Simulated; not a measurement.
Results of a calculation; reference values are marked as such.
Species: the neptunium ion Np31+. Configuration: [Kr] 4d10 4f14 5s2. Code: a radial shooting solver on a logarithmic mesh with Libxc functionals. Model: scalar-relativistic Kohn-Sham, PBE, spin-polarised, spherical densities, point nucleus.

Normalised radial functions P(r) = r R(r), r in bohr:

```
   r/bohr * 4d (the largest magnitude, 1.9, reaches the edge; | marks zero)
0.0006953                             *
 0.001029                             *
 0.001511                             *
 0.002236                             *
 0.003283                             *
 0.004819                             *
 0.007132                             *
  0.01047                             *
   0.0155                             |*
  0.02275                             |  *
  0.03367                             |     *
  0.04943                             |          *
  0.07258                             |               *
   0.1074                             |              *
   0.1577                             |*
   0.2334         *                   |
   0.3426  *                          |
   0.5071              *              |
   0.7444                         *   |
    1.093                             *
    1.617                             *
```

4d: eigenvalue -1609.3 eV, 1 radial node at r = 0.161 bohr, <r> = 0.345 bohr, 90 % of the charge inside 0.507 bohr.

Timing: the run behind this needed 0.24 s (wall time) on one thread (processor not recorded).
